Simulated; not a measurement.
Gas-phase electronic energies from the program, PBE0-D4/def2-TZVP geometries. CCSD(T)/CBS is the MP2 limit (def2-TZVPP, def2-QZVPP) plus CCSD(T) − MP2 in def2-TZVPP, frozen cores. This one scheme is used for every species. One conformer a species, not always the lowest.

Consider the ligand exchange at a B–O bond: `OBOCO` + NH₃ → `NBO` + `OCO`.

```tsv
species	HF/def2-TZVPP energy (Eh)
`OBOCO`	-290.27636
NH₃	-56.22104
`NBO`	-156.49346
`OCO`	-189.99837
```

Work out ΔE.

ΔE = (-156.49346) + (-189.99837) − (-290.27636) − (-56.22104) = 0.00557 Eh = +14.6 kJ/mol. CCSD(T)/CBS gives +13.8 kJ/mol.

Largest T1 diagnostic among the species: 0.013.

Wall-clock times of runs on species here: PBE0-D4/def2-TZVP vibrational analysis (2 runs), 7.5 to 62 s each. They ran on 2 threads of AMD EPYC 7R13 (where recorded). Some shared hosts; development build.
